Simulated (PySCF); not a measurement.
The multiplicity is imposed and other spin states were not computed.

Cartesian coordinates (Å):
```xyz
19

Os     0.0016     0.0008    -0.0049
N      1.0495    -1.8086    -0.4293
H      0.4709    -2.6290    -0.6582
H      1.6974    -2.1396     0.3022
H      1.6271    -1.5789    -1.2643
N      1.3776     0.3796     1.5811
H      2.2452    -0.1787     1.5725
H      0.8545     0.1147     2.4413
H      1.6936     1.3537     1.6885
N     -1.0450     1.8110     0.4184
H     -1.6935     2.1411    -0.3131
H     -0.4649     2.6311     0.6441
H     -1.6220     1.5844     1.2547
N     -1.3751    -0.3781    -1.5901
H     -1.6907    -1.3523    -1.6973
H     -0.8534    -0.1126    -2.4510
H     -2.2429     0.1799    -1.5799
Cl    -1.3542    -0.7604     1.8847
Cl     1.3565     0.7635    -1.8946
```
Charge 0, spin multiplicity 1.

**Question.** Give the dipole moment, HOMO–LUMO gap and LUMO at the level TPSSh-D3(BJ)/def2-TZVP // TPSS-D3(BJ)/def2-SVP in PySCF.

**Answer.** 
| Item | Value |
|---|---|
| dipole moment | 0.00 D |
| HOMO–LUMO gap | 2.77 eV |
| LUMO | -0.38 eV |
